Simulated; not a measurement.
Species: Bk V. Configuration: [Rn] 5f7.

Method: Dirac Kohn-Sham, PBE, spin-unpolarised, spherical densities, finite nucleus; open shells are shared between the two j in proportion to 2j + 1; Fermi nuclear charge, rms radius 5.82 fm (estimated from 0.836 A^(1/3) + 0.57 fm); computed with a radial shooting solver on a logarithmic mesh with Libxc functionals.

Energy parts (eV):
total: -876099.38
kinetic: 1104692.13
electron-nucleus: -2286537.51
Hartree: 320089.51
exchange-correlation: -14343.51

Orbitals (lengths in bohr, moments of r in powers of bohr; r(max) is where P^2 peaks):
[
 {"orbital": "1s1/2", "occ.": "2", "eigenvalue (eV)": "-131745.0", "<r^4>": "1.474e-07", "r(max)": "0.007362"},
 {"orbital": "2s1/2", "occ.": "2", "eigenvalue (eV)": "-25150.66", "<r^4>": "0.00001943", "r(max)": "0.04472"},
 {"orbital": "2p1/2", "occ.": "2", "eigenvalue (eV)": "-24330.94", "<r^4>": "0.00001089", "r(max)": "0.03138"},
 {"orbital": "2p3/2", "occ.": "4", "eigenvalue (eV)": "-19334.98", "<r^4>": "0.00002260", "r(max)": "0.04098"},
 {"orbital": "3s1/2", "occ.": "2", "eigenvalue (eV)": "-6489.917", "<r^4>": "0.0006894", "r(max)": "0.1266"},
 {"orbital": "3p1/2", "occ.": "2", "eigenvalue (eV)": "-6108.454", "<r^4>": "0.0005773", "r(max)": "0.1167"},
 {"orbital": "3p3/2", "occ.": "4", "eigenvalue (eV)": "-4941.401", "<r^4>": "0.0009810", "r(max)": "0.1356"},
 {"orbital": "3d3/2", "occ.": "4", "eigenvalue (eV)": "-4336.220", "<r^4>": "0.0006120", "r(max)": "0.1039"},
 {"orbital": "3d5/2", "occ.": "6", "eigenvalue (eV)": "-4106.885", "<r^4>": "0.0007098", "r(max)": "0.1088"},
 {"orbital": "4s1/2", "occ.": "2", "eigenvalue (eV)": "-1737.500", "<r^4>": "0.01361", "r(max)": "0.2809"},
 {"orbital": "4p1/2", "occ.": "2", "eigenvalue (eV)": "-1561.240", "<r^4>": "0.01364", "r(max)": "0.2762"},
 {"orbital": "4p3/2", "occ.": "4", "eigenvalue (eV)": "-1248.870", "<r^4>": "0.02190", "r(max)": "0.3123"},
 {"orbital": "4d3/2", "occ.": "4", "eigenvalue (eV)": "-968.6158", "<r^4>": "0.02226", "r(max)": "0.2992"},
 {"orbital": "4d5/2", "occ.": "6", "eigenvalue (eV)": "-912.2646", "<r^4>": "0.02527", "r(max)": "0.3094"},
 {"orbital": "4f5/2", "occ.": "6", "eigenvalue (eV)": "-543.1985", "<r^4>": "0.02458", "r(max)": "0.2599"},
 {"orbital": "4f7/2", "occ.": "8", "eigenvalue (eV)": "-527.8637", "<r^4>": "0.02611", "r(max)": "0.2642"},
 {"orbital": "5s1/2", "occ.": "2", "eigenvalue (eV)": "-429.5100", "<r^4>": "0.2289", "r(max)": "0.5755"},
 {"orbital": "5p1/2", "occ.": "2", "eigenvalue (eV)": "-358.0151", "<r^4>": "0.2672", "r(max)": "0.5886"},
 {"orbital": "5p3/2", "occ.": "4", "eigenvalue (eV)": "-279.2564", "<r^4>": "0.4321", "r(max)": "0.6612"},
 {"orbital": "5d3/2", "occ.": "4", "eigenvalue (eV)": "-173.9892", "<r^4>": "0.6791", "r(max)": "0.7041"},
 {"orbital": "5d5/2", "occ.": "6", "eigenvalue (eV)": "-162.1765", "<r^4>": "0.7810", "r(max)": "0.7270"},
 {"orbital": "5f5/2", "occ.": "3", "eigenvalue (eV)": "-48.1751", "<r^4>": "3.898", "r(max)": "0.8740"},
 {"orbital": "5f7/2", "occ.": "4", "eigenvalue (eV)": "-46.4870", "<r^4>": "4.303", "r(max)": "0.8905"},
 {"orbital": "6s1/2", "occ.": "2", "eigenvalue (eV)": "-96.8306", "<r^4>": "5.003", "r(max)": "1.202"},
 {"orbital": "6p1/2", "occ.": "2", "eigenvalue (eV)": "-74.8680", "<r^4>": "7.476", "r(max)": "1.296"},
 {"orbital": "6p3/2", "occ.": "4", "eigenvalue (eV)": "-60.9306", "<r^4>": "12.94", "r(max)": "1.482"}
]

The highest occupied level is 5f7/2 at -46.487 eV. For comparison, the ionisation energy in NIST's Atomic Spectra Database is 56 eV (theoretical). In exact Kohn-Sham theory the highest level is minus the ionisation energy, but local and semilocal functionals leave it too shallow, through self-interaction and a potential that decays too fast; potentials with the right tail come closer. Summed over all electrons, <r^2> = 45.81 bohr^2, which gives a Langevin (diamagnetic) susceptibility term of -36.3 x 10^-6 cm^3/mol. The electron density at the nucleus is 9.453e+06 e/bohr^3. The density falls to 0.001 e/bohr^3 at r = 3.27 bohr.

Beside tabulated values, note that spin-unpolarised runs miss the spin-polarisation part of the exchange energy of open shells.

Run time: the calculation behind this needed 0.28 s (wall time) on one thread (processor not recorded).
